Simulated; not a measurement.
Task: These are the eigenvalues of the occupied orbitals of an atom or ion with whole-number occupations (eV). All-electron calculation, Dirac Kohn-Sham, PBE, spin-unpolarised, spherical densities, point nucleus. Program: a radial shooting solver on a logarithmic mesh with Libxc functionals.

1s1/2: -98486.38
2s1/2: -17940.80
2p1/2: -17257.62
2p3/2: -14505.88
3s1/2: -4422.202
3p1/2: -4113.397
3p3/2: -3490.985
3d3/2: -2991.841
3d5/2: -2861.598
4s1/2: -1077.398
4p1/2: -941.4760
4p3/2: -785.0251
4d3/2: -565.7014
4d5/2: -536.5673
4f5/2: -250.3071
4f7/2: -243.2654
5s1/2: -231.3005
5p1/2: -182.1078
5p3/2: -149.3821
5d3/2: -78.9538
5d5/2: -74.4985
6s1/2: -50.2324
6p1/2: -37.6063
6p3/2: -32.8291

Which element is it, and in what charge state? The configuration may be excited. Open shells, if any, fill j = l - 1/2 first.

Result: Z = 86, radon, charge +3: Rn3+ in [Hg] 6p3. The list shows which subshells hold electrons but not how many an open one holds; the 1s level, -3619.3 hartree, gives Z - s = 85.1 by -(Z - s)^2/2, which with screening and relativity narrows Z to a few neighbours, and the depths of the outer levels then fix element, charge and occupations together.

The run behind this needed 0.25 s on one thread (processor not recorded).
